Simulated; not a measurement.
Results of a calculation; reference values are marked as such.
Code: a radial shooting solver on a logarithmic mesh with Libxc functionals. Model: scalar-relativistic Kohn-Sham, LDA (Slater exchange, VWN5 correlation), spin-polarised, spherical densities, finite nucleus; open shells are filled with parallel spins first (spin-orbit coupling, left out, can overturn this in heavy ions); Fermi nuclear charge, rms radius of each element as measured or else 0.836 A^(1/3) + 0.57 fm. Response by self-consistent Sternheimer equations with the Hartree and adiabatic LDA kernel, the relativistic mass of each level held fixed and spin-orbit coupling left out. For heavy and open-shell atoms this level of theory can miss by tens of per cent. Estimate the static dipole polarisabilities of Ne2+ ([He] 2s2 2p4) and Fm+ ([Rn] 5f12 7s1) and the C6 coefficients of the three pairs.

Answer. alpha = 0.8723 and 45.11 bohr^3; C6 = 1.108 (Ne2+-Ne2+), 16.09 (Ne2+-Fm+), 386.2 (Fm+-Fm+) hartree bohr^6.

Time and hardware: of two timed runs behind this, the shorter needed 2.9 s of wall time and the longer 3.8 s, on one thread (processor not recorded).
